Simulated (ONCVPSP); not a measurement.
Lr ONCV: all-electron and pseudo phase curves

```json
{"Element": "Lr", "Generator": "ONCVPSP 4.0.1", "Type": "optimised norm-conserving Vanderbilt (ONCV)", "Functional": "Wu-Cohen", "Relativity": "fully relativistic", "Frozen core": "[Xe] 4f14 5d10 5f14", "Valence charge": "11", "Reference configuration": "6s2 6p6 6d1 7s2", "Partial waves": "6s+7s: rc 1.70 bohr, ncon 3, nbas 7, qcut 7 1/bohr, 2 projectors; 6p: rc 2.50 bohr, ncon 4, nbas 8, qcut 6.9 1/bohr, 2 projectors, debl 1.4 Ha; 6d: rc 3.95 bohr, ncon 4, nbas 9, qcut 3.6 1/bohr, 1 projector", "Local potential": "polynomial inside 1.15 bohr (lpopt 4, dvloc0 3 Ha)", "Core correction": "none"}
```

Open shells are filled in proportion to 2j + 1.

The phase is arctan(r·R′/R) of the radial function R(r), unwrapped; energies in Ha, scanned from -4 to 5 Ha. A pole is an energy at which the radial function vanishes at the test radius. The pseudo phase is shifted by a multiple of π to meet the all-electron one at the reference energy, and phase errors are pseudo minus all-electron; the curves can meet again beyond the range given. Levels narrower than the energy grid can be missing from the lists of poles.

Task: For each channel, where are the poles, and over which energies does the pseudopotential scatter like the atom?

Result:

| channel | radius (bohr) | reference energy (Ha) | poles, all-electron | poles, pseudo | unbroken range about the reference energy with phases within 0.05 rad | phase error 1 Ha above the reference energy (rad) |
| --- | --- | --- | --- | --- | --- | --- |
| s | 1.73 | -0.19 | -1.92 | -1.92, 4.71 | below 4.4 | -0.000 |
| p3/2 | 2.54 | -0.95 | -0.74, 3.28 | -0.74, 3.20 | below 4.2 | -0.000 |
| p1/2 | 2.54 | -1.62 | -1.55, 2.37 | -1.55, 2.35 | below 3.7 | -0.000 |
| d5/2 | 4.02 | -0.04 | 0.09, 1.38, 3.57 | 0.10, 1.63, 4.24, 4.64 | below 0.3 | +0.063 |
| d3/2 | 4.02 | -0.06 | 0.04, 1.31, 3.46 | 0.04, 1.60, 4.63 | below 0.3 | +0.070 |

Note: no bound ghost flagged; GHOST(+) flagged for d5/2 at 116.5 eV, s at 131.9 eV, d3/2 at 142.3 eV, p3/2 at 143.5 eV.

Phases in the d5/2 channel:

| E (Ha) | all-electron | pseudo |
| --- | --- | --- |
| -3.98 | 1.474 | 1.474 |
| -3.50 | 1.467 | 1.467 |
| -3.02 | 1.458 | 1.458 |
| -2.54 | 1.446 | 1.446 |
| -2.06 | 1.430 | 1.430 |
| -1.58 | 1.406 | 1.407 |
| -1.10 | 1.366 | 1.366 |
| -0.62 | 1.270 | 1.271 |
| -0.14 | 0.086 | 0.092 |
| 0.34 | -1.997 | -1.951 |
| 0.82 | -4.445 | -4.350 |
| 1.30 | -4.690 | -4.642 |
| 1.78 | -4.827 | -4.739 |
| 2.26 | -5.888 | -4.841 |
| 2.74 | -7.697 | -5.286 |
| 3.22 | -7.811 | -7.572 |
| 3.70 | -7.869 | -7.760 |
| 4.18 | -7.934 | -7.829 |
| 4.66 | -8.160 | -10.998 |

Timing: the ONCVPSP run behind this needed 9.5 s of wall time on one thread (processor not recorded).
